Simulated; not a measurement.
`FC(F)[O][GeH3]` + `OC#CCO` → `OC#[C][GeH3]` + `OCOC(F)F`  (formal exchange of groups at a Ge–O bond)

Isolated molecules relaxed with PBE0-D4/def2-TZVP; ΔE leaves out vibrations. CCSD(T)/CBS is the MP2 limit (def2-TZVPP, def2-QZVPP) plus CCSD(T) − MP2 in def2-TZVPP, frozen cores. DFT in def2-TZVPP. For Ge outer-core shells are correlated without core-valence functions, which leaves a few kJ/mol of doubt a bond. Scalar relativity is left out up to krypton. One conformer a species, not always the lowest.

```tsv
level	ΔE (kJ/mol)
B2PLYP	34.2
PBE	34.5
revPBE	34.7
r2SCAN0	31.2
CAM-B3LYP	35.4
HF/def2-TZVPP	30.2
HF/def2-QZVPP	31.8
MP2/CBS(def2)	34.2
```

(1) What does CCSD(T)/CBS give? (An estimate is asked.)

Largest T1 diagnostic among the species: 0.013.

## Answers

(1) The program gave: +30.6 kJ/mol. The listed levels differ from it by 3.6, 3.9, 4.1, 0.6, 4.8, -0.4, 1.2, 3.6 kJ/mol.

Leaving LDA and LC-ωPBE aside and taking each functional with its dispersion term where it has one, the values, not all of them listed here, spread over 10.4 kJ/mol, from PBE-QIDH to BLYP-D4. LDA lies −3.4 kJ/mol from PBE without D4. At CCSD(T), def2-SVP lies −5.1 kJ/mol from the extrapolated value and def2-TZVPP −3.8 kJ/mol. From BLYP to BHLYP (50 % exact exchange), in def2-TZVPP and without D4, ΔE moves by −4.4 kJ/mol.

CCSD(T)/CBS has its own doubt, a few kJ/mol and more with outer-core shells, so smaller differences from it don't rank the levels.

Wall-clock times of runs on species here (8 to 10 atoms): BLYP-D4/def2-TZVPP single point (4 runs), 1.8 to 2.4 s each; PBE0-D4/def2-TZVPP single point (4 runs), 2.4 to 3.2 s each; PBE0-D4/def2-TZVP relaxation (4 runs), 20 to 34 s each; CCSD(T)/def2-TZVPP single point (4 runs), 1.9 to 3.5 min each. They ran on 2 to 4 threads of Arm Neoverse V1 or Arm Neoverse V2. The hosts were shared, and the program was a development build.
